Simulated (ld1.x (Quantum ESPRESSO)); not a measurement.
Ca: PAW pseudisation with PBE, scalar-relativistic reference atom.

Input for ld1.x (Quantum ESPRESSO) 7.5:

```
&input
   title='Ca', zed=20., rel=1, dft='PBE', iswitch=3,
   config='[Ar] 3d0 4s2 4p0',
   nld=3, rlderiv=4.70, eminld=-2.0, emaxld=5.0, deld=0.02
 /
 &inputp
   pseudotype=3, lpaw=.true., tm=.true., lloc=-1, rcloc=4.20,
   nlcc=.true., new_core_ps=.true., rcore=1.90,
   which_augfun='BESSEL', rmatch_augfun=2.35,
   file_pseudopw='Ca.UPF', file_wfcaegen='ae.wfc', file_wfcncgen='nc.wfc', file_beta='beta', file_chi='chi', file_wfcusgen='us.wfc'
 /
6
4S  1  0   2.00   0.00  3.95  4.35  0.0
4S  1  0   0.00   4.95  3.95  4.35  0.0
4P  2  1   0.00   0.00  3.40  4.25  0.0
4P  2  1   0.00   0.80  3.40  4.25  0.0
3D  3  2   0.00   0.00  2.60  3.05  0.0
3D  3  2   0.00   0.75  2.60  3.05  0.0
 &test
   configts(1)='3d0 4s2 4p0'
 /
```

Command:

```bash
ld1.x < Ca.in > Ca.out
```

The program printed (shortened: banner, matrices, multipoles, cross overlaps and the repeated all-electron block are left out):

```
[... start of the log left out ...]

       r > 1.92 : true rho core
      Core charge pseudized with two Bessel functions
      Integrated core pseudo-charge :   8.24
      Wfc-us  4S rcutus= 4.390  Estimated cut-off energy=     6.61 Ry
      Wfc-us  4S rcutus= 4.390  Estimated cut-off energy=     2.72 Ry
      Wfc-us  4P rcutus= 4.281  Estimated cut-off energy=     4.07 Ry
      Wfc-us  4P rcutus= 4.281  Estimated cut-off energy=     7.05 Ry
      Wfc-us  3D rcutus= 3.017  Estimated cut-off energy=    12.60 Ry
      Wfc-us  3D rcutus= 3.017  Estimated cut-off energy=    23.89 Ry

     Required augmentation: BESSEL   radius:    2.350000
     Suggested rho cutoff for augmentation:  17.54 Ry

     Estimated PAW energy =  -72.563835 Ryd

     ------------------- End of pseudopotential generation -------------------

     Computing logarithmic derivative in   4.70223

       Warning: n=1, l=0 expected 0 nodes, found 1
       Setting wfc to zero for this iteration
       (This warning will only be printed once per wavefunction)

       Zero norm: self consistency problem; state:  2 (l=  0, j=0.0)
       Zero norm: self consistency problem; state:  2 (l=  0, j=0.0)
       Zero norm: self consistency problem; state:  2 (l=  0, j=0.0)

 %%%%%%%%%%%%%%%%%%%%%%%%%%%%%%%%%%%%%%%%%%%%%%%%%%%%%%%%%%%%%%%%%%%%%%%%%%%%%%
     Error in routine run_pseudo (1):
     Errors in PS-KS equation
 %%%%%%%%%%%%%%%%%%%%%%%%%%%%%%%%%%%%%%%%%%%%%%%%%%%%%%%%%%%%%%%%%%%%%%%%%%%%%%

     stopping ...
```

The run stopped because the pseudo-atom solver did not find the valence states with the expected number of nodes, which is the usual sign of a ghost state.

The run took about 0.46 s on one core of a shared server CPU.
